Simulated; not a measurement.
`Cl[SiH2][SiH](Cl)Cl` + `CC[NH][GeH3]` → `CC[N]([GeH3])[SiH2]Cl` + dichlorosilane  (cleavage of the Si–Si bond)

Program: an electronic-structure code. Geometries: PBE0-D4/def2-TZVP. ΔE: electronic, gas phase. CBS: MP2 limit from def2 TZ/QZ plus the TZ coupled-cluster correction, frozen cores. DFT in def2-TZVPP. For Ge outer-core shells are correlated without core-valence functions, which leaves a few kJ/mol of doubt a bond. Scalar relativity is left out up to krypton. One conformer a species, not always the lowest.

`Cl[SiH2][SiH](Cl)Cl`:

Cartesian coordinates in Å:
```
Cl 1.817 0.188 -1.936
Si 0.764 -0.797 -0.470
Si -0.656 0.742 0.568
Cl -1.991 1.455 -0.810
Cl -1.660 -0.247 2.059
H 1.727 -1.362 0.507
H -0.032 -1.883 -1.092
H 0.030 1.903 1.176
```

`CC[NH][GeH3]`:

Z-matrix (Å, degrees):
```
C
C 1 1.516
H 1 1.094 2 110.8
H 1 1.093 2 111.0 3 -119.6
H 1 1.092 2 110.5 3 119.6
N 2 1.453 1 111.2 3 -62.0
H 2 1.096 1 109.2 3 179.0
H 2 1.102 1 109.2 3 63.4
Ge 6 1.839 2 118.3 1 -170.1
H 6 1.012 2 111.2 1 56.9
H 9 1.537 6 107.0 2 63.5
H 9 1.549 6 113.3 2 -56.0
H 9 1.536 6 107.2 2 -176.9
```

`CC[N]([GeH3])[SiH2]Cl`:

```xyz
16

C     0.884   -0.557   -1.651
C    -0.027    0.514   -1.077
N    -0.336    0.339    0.344
Ge   -1.524   -1.012    0.779
Si    0.575    1.179    1.507
Cl    2.452    0.369    1.862
H     1.083   -0.362   -2.708
H     0.431   -1.548   -1.575
H     1.837   -0.583   -1.119
H     0.439    1.497   -1.211
H    -0.965    0.545   -1.645
H    -1.920   -0.811    2.246
H    -0.903   -2.407    0.586
H    -2.726   -0.855   -0.169
H    -0.138    1.137    2.802
H     0.839    2.556    1.029
```

`Cl[SiH2]Cl`:

Z-matrix (Å, degrees):
```
Si
Cl 1 2.040
Cl 1 2.040 2 110.1
H 1 1.476 2 108.5 3 -118.6
H 1 1.476 2 108.5 3 118.6
```

CCSD(T)/CBS gives -20.2 kcal/mol.

Another level gave -19.2 kcal/mol. Which?
A. revPBE/def2-TZVPP
B. BHLYP/def2-TZVPP
C. revPBE-D4/def2-TZVPP
D. SCS-MP2/def2-TZVPP

B. BHLYP -19.2, SCS-MP2/def2-TZVPP -22.4, revPBE-D4 -15.5, revPBE -12.1 kcal/mol.

Largest T1 diagnostic among the species: 0.011.

The D4 term adds −2.0 kcal/mol with B3LYP and −1.2 kcal/mol with PBE0; it sums over pairs of atoms, weighted by their polarisabilities, and B3LYP, whose exchange is more repulsive, gets the larger term. Leaving LDA and LC-ωPBE aside and taking each functional with its dispersion term where it has one, the values, not all of them listed here, spread over 5.7 kcal/mol, from ωB97M-V to PBE-D4. LDA lies −3.3 kcal/mol from PBE without D4. From PBE to PBE0 (25 % exact exchange), in def2-TZVPP and without D4, ΔE moves by −1.7 kcal/mol.

B3LYP here is the variant with VWN-RPA as its local correlation; programs differ in this.

CCSD(T)/CBS has its own doubt, a few kJ/mol and more with outer-core shells, so smaller differences from it don't rank the levels.

Wall times of runs on species here (5 to 16 atoms): revPBE-D4/def2-TZVPP single point (4 runs), 1.2 to 4.8 s each on 2 to 4 threads, plus one NVIDIA H100 GPU for one of the runs; LC-wPBE/def2-TZVPP single point (2 runs), 1.9 to 4 s each on 2 to 3 threads, plus one NVIDIA H100 GPU for one of the runs; CCSD(T)/def2-TZVPP single point (4 runs), 6 to 55 s each on 2 to 4 threads, plus one NVIDIA H100 GPU for 2 of the runs; PBE0-D4/def2-TZVP vibrational analysis (4 runs), 25 s to 1.8 min each on 2 to 4 threads, plus one NVIDIA H100 GPU for 2 of the runs. They ran on AMD EPYC 7R13 or Intel Xeon Platinum 8581C (where recorded). Some hosts and some GPUs were shared, and the program was a development build.
